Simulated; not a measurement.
The lawrencium ion Lr44+, 59 electrons, occupied as [Kr] 4d10 4f12 7p1 (not the ground configuration). All-electron calculation, scalar-relativistic Kohn-Sham, BLYP, spin-polarised, spherical densities, point nucleus; open shells are filled with parallel spins first (spin-orbit coupling, left out, can overturn this in heavy ions). Program: a radial shooting solver on a logarithmic mesh with Libxc functionals.

Normalised radial functions P(r) = r R(r), r in bohr:

```
   r/bohr * 4p down, o 4f up, + 4f down (the largest magnitude, 2.21, reaches the edge; | marks zero, & curves that meet)
 0.001142                             &
 0.001745                             &*
 0.002666                             &*
 0.004074                             & *
 0.006225                             &  *
 0.009513                             &     *
  0.01454                             &        *
  0.02221                             &           *
  0.03394                             |&        *
  0.05186                             * &
  0.07925               *             |     &
   0.1211                 *           |              &
   0.1851                             |            *         &
   0.2828                             |                      &   *
   0.4321                             |           &*
   0.6603                             | &
    1.009                             &
    1.542                             &
    2.356                             &
      3.6                             &
```

4p down: eigenvalue -3190.6 eV, 2 radial nodes at r = 0.0520, 0.154 bohr, <r> = 0.284 bohr, 90 % of the charge inside 0.408 bohr. 4f up: eigenvalue -2275.5 eV, 0 radial nodes, <r> = 0.272 bohr, 90 % of the charge inside 0.409 bohr. 4f down: eigenvalue -2270.4 eV, 0 radial nodes, <r> = 0.272 bohr, 90 % of the charge inside 0.410 bohr.

The calculation behind this took 0.38 s of wall time on one thread (processor not recorded).
